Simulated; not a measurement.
Consider the redistribution: `[CH3][SnH]([OH])[OH]` + `C[O][Sn][F]` → `C[O][SnH]([OH])[OH]` + `[CH3][Sn][F]`.

Isolated molecules relaxed with PBE0-D4/def2-TZVP; ΔE leaves out vibrations. CCSD(T)/CBS adds triple-zeta CCSD(T) − MP2 to the extrapolated MP2 energy (def2 sets, frozen cores). DFT in def2-TZVPP. def2 core potentials past Kr. For Sn outer-core shells are correlated without core-valence functions, which leaves a few kJ/mol of doubt a bond. Each species was taken in one conformer, which may not be the lowest.

| species | B2PLYP energy (Eh) |
| --- | --- |
| `[CH3][SnH]([OH])[OH]` | -406.24125 |
| `C[O][Sn][F]` | -429.09587 |
| `C[O][SnH]([OH])[OH]` | -481.45330 |
| `[CH3][Sn][F]` | -353.85317 |

(1) Work out ΔE.

Largest T1 diagnostic among the species: 0.017.

Results:

(1) ΔE = (-481.45330) + (-353.85317) − (-406.24125) − (-429.09587) = 0.03065 Eh = +80.5 kJ/mol. CCSD(T)/CBS gives +76.9 kJ/mol.

From BLYP to BHLYP (50 % exact exchange), in def2-TZVPP and without D4, ΔE moves by −8.5 kJ/mol. Leaving LDA and LC-ωPBE aside and taking each functional with its dispersion term where it has one, the values, not all of them listed here, spread over 8.2 kJ/mol, from BHLYP-D4 to BLYP-D4. LDA lies +3.4 kJ/mol from PBE without D4.

Wall times of runs on species here (6 to 11 atoms): BLYP-D4/def2-TZVPP single point (4 runs), 1.1 to 1.9 s each; PBE0-D4/def2-TZVP vibrational analysis (4 runs), 45 s to 2.2 min each. They ran on 2 to 4 threads of AMD EPYC 7R13 or Intel Xeon Platinum 8581C (where recorded). Some hosts were shared, and the program was a development build.
